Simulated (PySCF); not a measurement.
The group X on ethyl-X is varied. Gas-phase values, no solvent. One relaxed conformer stands for each flexible species; it need not be the lowest. Strings in code marks are SMILES.

The four lowest singlet excitations (Tamm–Dancoff). Calculation: PBE-D3(BJ)/def2-TZVP // B3LYP-D3(BJ)/def2-TZVP (PySCF). Excitations are Tamm–Dancoff values on a coarser integration grid. The basis has no diffuse functions, so Rydberg states are missing or too high.

```
state  energy (eV)  wavelength (nm)  oscillator strength
-----  -----------  ---------------  -------------------
S1            5.38              230                0.006
S2            5.59              222                0.032
S3            5.88              211                0.022
S4            6.38              194                0.010
```

Question: Identify which member gives these states.
A. `CCC(C)=O` (C–C–C–O torsion 7°)
B. `CC[S@](C)=O` (C–C–S–O torsion 44°)
C. `CCC(C)C` (C–C–C–C torsion 173°)
D. `BCC`

Answer: B, `CC[S@](C)=O` (C–C–S–O torsion 44°)
